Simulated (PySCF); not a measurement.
C₇H₁₅, charge +1, singlet, at a GFN2-xTB geometry (a state made from the parent by changing its charge), with bond 9-1 at 1.8 times its length; PySCF with CASSCF(6,4)/STO-3G.

Here is a job for PySCF.
```python
from pyscf import gto, scf, mcscf
import numpy

mol = gto.M(
    atom='''
C     3.47808653    0.39832309    0.06565836
C     2.17975663   -0.21676321   -0.43307674
C     1.07554768   -0.13591767    0.64014266
C    -0.13167933   -0.86179431    0.38136562
C    -1.44787847   -0.40741157    0.69887350
C    -1.88679684    0.23428623   -0.68551106
C    -3.31140267    0.74128094   -0.53793671
H     3.88677099   -0.16381232    0.90136952
H     3.20861605    2.25285652    0.62824134
H     4.21372833    0.39461908   -0.73372822
H     1.83396548    0.32813178   -1.31343554
H     2.34638326   -1.25509736   -0.72171046
H     1.48859326   -0.67423169    1.51588324
H     0.89855513    0.89022007    0.97585919
H    -0.04121128   -1.78739482   -0.18237595
H    -1.48469507    0.36985816    1.46052621
H    -2.15587219   -1.20826895    0.90689444
H    -1.21659489    1.05770791   -0.92908743
H    -1.83571107   -0.51480461   -1.47467886
H    -3.39033013    1.49128058    0.24401691
H    -3.60196017    1.19859515   -1.48248564
H    -4.00380331   -0.06744318   -0.32234552
''',
    basis='sto-3g',
    charge=1,
    verbose=4,
)

mf = scf.RHF(mol)
mf.kernel()
mc = mcscf.CASSCF(mf, 4, 6)
mc.fix_spin_(ss=0.0)
mc = mc.newton()
mc.kernel()
occ = numpy.linalg.eigvalsh(mc.fcisolver.make_rdm1(mc.ci, mc.ncas, mc.nelecas))[::-1]
ss = mc.fcisolver.spin_square(mc.ci, mc.ncas, mc.nelecas)[0]
print('natural occupations', occ.round(4), ' <S^2>', round(ss, 4))
```

It wrote (shortened):

```
PySCF version 2.14.0

[INPUT] verbose = 4
[INPUT] num. atoms = 22
[INPUT] num. electrons = 56
[INPUT] charge = 1
[INPUT] spin (= nelec alpha-beta = 2S) = 0
[INPUT] symmetry False subgroup None
[INPUT] Mole.unit = angstrom
[INPUT] Symbol           X                Y                Z      unit          X                Y                Z       unit  Magmom
[...]
nuclear repulsion = 303.487701281606
number of shells = 36
number of NR pGTOs = 150
number of NR cGTOs = 50
basis = sto-3g
ecp = {}

******** <class 'pyscf.scf.hf.RHF'> ********
method = RHF
initial guess = minao
damping factor = 0
level_shift factor = 0
DIIS = <class 'pyscf.scf.diis.CDIIS'>
diis_start_cycle = 1
diis_space = 8
diis_damp = 0
SCF conv_tol = 1e-09
SCF conv_tol_grad = None
SCF max_cycles = 50
direct_scf = True
direct_scf_tol = 1e-13
Set gradient conv threshold to 3.16228e-05
Initial guess from minao.
init E= -271.434544935481
[...]
cycle= 1 E= -270.053815489216  delta_E= 1.38  |g|= 0.423  |ddm|= 5.27
[...]
cycle= 2 E= -270.127551035956  delta_E= -0.0737  |g|= 0.114  |ddm|= 0.765
[...]
cycle= 3 E= -270.133261673383  delta_E= -0.00571  |g|= 0.0404  |ddm|= 0.205
[...]
cycle= 4 E= -270.13404224187  delta_E= -0.000781  |g|= 0.0113  |ddm|= 0.0773
[...]
cycle= 5 E= -270.134111226099  delta_E= -6.9e-05  |g|= 0.00367  |ddm|= 0.0206
[...]
cycle= 6 E= -270.134122937976  delta_E= -1.17e-05  |g|= 0.00122  |ddm|= 0.00936
[...]
cycle= 7 E= -270.134123930516  delta_E= -9.93e-07  |g|= 0.000222  |ddm|= 0.00306
[...]
cycle= 8 E= -270.134123986935  delta_E= -5.64e-08  |g|= 8.34e-05  |ddm|= 0.000622
[...]
cycle= 9 E= -270.134123995548  delta_E= -8.61e-09  |g|= 2.71e-05  |ddm|= 0.000259
[...]
cycle= 10 E= -270.134123996551  delta_E= -1e-09  |g|= 9.89e-06  |ddm|= 8.64e-05
[...]
cycle= 11 E= -270.134123996684  delta_E= -1.33e-10  |g|= 2.05e-06  |ddm|= 3.78e-05
[...]
Extra cycle  E= -270.134123996686  delta_E= -2.5e-12  |g|= 9.6e-07  |ddm|= 3.91e-06
converged SCF energy = -270.134123996686

******** <class 'pyscf.mcscf.newton_casscf.CASSCF'> ********
CAS (3e+3e, 4o), ncore = 25, nvir = 21
max_cycle_macro = 50
max_cycle_micro = 10
conv_tol = 1e-07
conv_tol_grad = None
orbital rotation max_stepsize = 0.03
augmented hessian ah_max_cycle = 30
augmented hessian ah_conv_tol = 1e-12
augmented hessian ah_linear dependence = 1e-14
augmented hessian ah_level shift = 1e-08
augmented hessian ah_start_tol = 500
augmented hessian ah_start_cycle = 3
augmented hessian ah_grad_trust_region = 3
kf_trust_region = 3
kf_interval = 5
natorb = False
canonicalization = True
internal_rotation = False
******** <class 'pyscf.fci.addons.SpinPenaltyFCISolver'> ********
max. cycles = 50
conv_tol = 1e-08
davidson only = True
linear dependence = 1e-12
level shift = 0.001
max iter space = 12
nroots = 1
pspace_size = 400
spin = None

WARN: SO-CASSCF (Second order CASSCF) is an experimental feature. Its performance is bad for large systems.

CASCI E = -270.134361470974  dE = -270.13436  S^2 = 0.0000000
Set conv_tol_grad to 0.000316228
macro 1 (9 JK  6 micro), CASSCF E = -270.134469862368  dE = -0.0001084  |grad|=0.00271  S^2 = 0.0000000
macro 2 (10 JK  6 micro), CASSCF E = -270.136340424598  dE = -0.001871  |grad|=0.00665  S^2 = 0.0000000
macro 3 (10 JK  6 micro), CASSCF E = -270.140412418659  dE = -0.004072  |grad|=0.0187  S^2 = 0.0000000
macro 4 (10 JK  6 micro), CASSCF E = -270.141844044699  dE = -0.001432  |grad|=0.00672  S^2 = 0.0000000
macro 5 (11 JK  7 micro), CASSCF E = -270.142316835902  dE = -0.0004728  |grad|=0.00657  S^2 = 0.0000000
macro 6 (11 JK  7 micro), CASSCF E = -270.142892172195  dE = -0.0005753  |grad|=0.00735  S^2 = 0.0000000
macro 7 (10 JK  6 micro), CASSCF E = -270.14404348802  dE = -0.001151  |grad|=0.0059  S^2 = 0.0000000
macro 8 (10 JK  6 micro), CASSCF E = -270.145080651351  dE = -0.001037  |grad|=0.00625  S^2 = 0.0000000
macro 9 (7 JK  3 micro), CASSCF E = -270.145232293303  dE = -0.0001516  |grad|=0.00555  S^2 = 0.0000000
macro 10 (7 JK  3 micro), CASSCF E = -270.145285911779  dE = -5.362e-05  |grad|=0.00189  S^2 = 0.0000000
macro 11 (11 JK  7 micro), CASSCF E = -270.14531545168  dE = -2.954e-05  |grad|=0.00162  S^2 = 0.0000000
macro 12 (11 JK  7 micro), CASSCF E = -270.145396864189  dE = -8.141e-05  |grad|=0.00163  S^2 = 0.0000000
macro 13 (11 JK  7 micro), CASSCF E = -270.145535804793  dE = -0.0001389  |grad|=0.00157  S^2 = 0.0000000
macro 14 (10 JK  6 micro), CASSCF E = -270.145666618713  dE = -0.0001308  |grad|=0.00114  S^2 = 0.0000000
macro 15 (10 JK  6 micro), CASSCF E = -270.145726114453  dE = -5.95e-05  |grad|=0.000414  S^2 = 0.0000000
macro 16 (9 JK  5 micro), CASSCF E = -270.145726940358  dE = -8.259e-07  |grad|=0.000218  S^2 = 0.0000000
macro 17 (7 JK  4 micro), CASSCF E = -270.145726973645  dE = -3.329e-08  |grad|=8.6e-05  S^2 = 0.0000000
newton CASSCF converged in 17 macro (32 KF 132 Hx) steps
CASSCF canonicalization
Density matrix diagonal elements [1.99382024 1.99316254 1.99960006 0.01341716]
CASSCF energy = -270.145726973645
CASCI E = -270.145726973645  E(CI) = -9.27211736866860  S^2 = 0.0000000
natural occupations [2.     1.9996 1.9873 0.013 ]  <S^2> 0.0
```
